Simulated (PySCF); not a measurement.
Intended: ammonia (H3N), singlet, at a GFN2-xTB geometry, CAMB3LYP/def2-SVPD in PySCF.

PySCF was given this input:
```python
from pyscf import gto, scf, dft

mol = gto.M(
    atom='''
N    -0.000889    0.002201    0.110024
H     0.015877    0.938466   -0.275490
H     0.812490   -0.488757   -0.240501
H    -0.822147   -0.465118   -0.254176
''',
    basis='def2-svpd',
    charge=0,
    spin=0,
    verbose=4,
)

mf = dft.RKS(mol)
mf.xc = 'camb3lyp'
mf.omega = 0
mf.kernel()
```

The log (banner, timings and long lists left out):

```
PySCF version 2.14.0

[INPUT] verbose = 4
[INPUT] num. atoms = 4
[INPUT] num. electrons = 10
[INPUT] charge = 0
[INPUT] spin (= nelec alpha-beta = 2S) = 0
[INPUT] symmetry False subgroup None
[INPUT] Mole.unit = angstrom
[INPUT] Symbol           X                Y                Z      unit          X                Y                Z       unit  Magmom
[INPUT]  1 N     -0.000889000000   0.002201000000   0.110024000000 AA   -0.001679966525   0.004159287200   0.207915227129 Bohr   0.0
[INPUT]  2 H      0.015877000000   0.938466000000  -0.275490000000 AA    0.030003181680   1.773443717216  -0.520600650056 Bohr   0.0
[INPUT]  3 H      0.812490000000  -0.488757000000  -0.240501000000 AA    1.535383578948  -0.923616871464  -0.454481022684 Bohr   0.0
[INPUT]  4 H     -0.822147000000  -0.465118000000  -0.254176000000 AA   -1.553632664133  -0.878945635605  -0.480323027437 Bohr   0.0

nuclear repulsion = 11.9447696760035
number of shells = 20
number of NR pGTOs = 60
number of NR cGTOs = 44
basis = def2-svpd
ecp = {}

******** <class 'pyscf.dft.rks.RKS'> ********
method = RKS
initial guess = minao
damping factor = 0
level_shift factor = 0
DIIS = <class 'pyscf.scf.diis.CDIIS'>
diis_start_cycle = 1
diis_space = 8
diis_damp = 0
SCF conv_tol = 1e-09
SCF conv_tol_grad = None
SCF max_cycles = 50
direct_scf = True
direct_scf_tol = 1e-13
XC library pyscf.dft.libxc version 7.1.2
    S. Lehtola, C. Steigemann, M. J. T. Oliveira, and M. A. L. Marques,  SoftwareX 7, 1–5 (2018)
XC functionals = camb3lyp
    T. Yanai, D. P. Tew, and N. C. Handy,  Chem. Phys. Lett. 393, 51 (2004)
radial grids:
    Treutler-Ahlrichs [JCP 102, 346 (1995); DOI:10.1063/1.469408] (M4) radial grids

becke partition: Becke, JCP 88, 2547 (1988); DOI:10.1063/1.454033
pruning grids: <function nwchem_prune>
grids dens level: 3
symmetrized grids: False
atomic radii adjust function: <function treutler_atomic_radii_adjust>
small_rho_cutoff = 0
Set gradient conv threshold to 3.16228e-05
Initial guess from minao.
tot grids = 43328
init E= -59.0548406359645
  HOMO = -0.532630722803653  LUMO = -0.020159352693812  gap/eV = 13.94506
cycle= 1 E= -59.2096211609175  delta_E= -0.155  |g|= 0.545  |ddm|= 1.92
  HOMO = -0.341626810566857  LUMO = 0.0681547549952923  gap/eV = 11.15072
cycle= 2 E= -59.2440815494701  delta_E= -0.0345  |g|= 0.376  |ddm|= 0.929
  HOMO = -0.468685576345466  LUMO = 0.0534745461046042  gap/eV = 14.20870
cycle= 3 E= -59.2752610370456  delta_E= -0.0312  |g|= 0.019  |ddm|= 0.393
  HOMO = -0.464377337791585  LUMO = 0.0566349071571546  gap/eV = 14.17747
cycle= 4 E= -59.2753893467311  delta_E= -0.000128  |g|= 0.00343  |ddm|= 0.0246
  HOMO = -0.46473655118762  LUMO = 0.0564419251997967  gap/eV = 14.18199
cycle= 5 E= -59.2753945077253  delta_E= -5.16e-06  |g|= 0.000657  |ddm|= 0.0047
  HOMO = -0.464936101718967  LUMO = 0.0564262634460042  gap/eV = 14.18699
cycle= 6 E= -59.2753948036582  delta_E= -2.96e-07  |g|= 0.000107  |ddm|= 0.00131
  HOMO = -0.464959175767396  LUMO = 0.0564245758883639  gap/eV = 14.18757
cycle= 7 E= -59.2753948121981  delta_E= -8.54e-09  |g|= 1.38e-05  |ddm|= 0.000245
  HOMO = -0.464959087291157  LUMO = 0.0564253246597892  gap/eV = 14.18759
cycle= 8 E= -59.2753948123331  delta_E= -1.35e-10  |g|= 1.79e-06  |ddm|= 4.09e-05
  HOMO = -0.464958707292486  LUMO = 0.0564254375624169  gap/eV = 14.18759
Extra cycle  E= -59.2753948123354  delta_E= -2.26e-12  |g|= 7.05e-07  |ddm|= 3.13e-06
converged SCF energy = -59.2753948123354
```

**Question.** Why isn't this the intended calculation, and what should change?

**Answer.** mf.omega = 0 was set on a range-separated functional. The run ends without an error, but with the wrong result: -59.27539 Eh against -56.49353 Eh for the correct input (-2.78 Eh). Mend: drop the line.
```diff
 mf.xc = 'camb3lyp'
-mf.omega = 0
 mf.kernel()
```
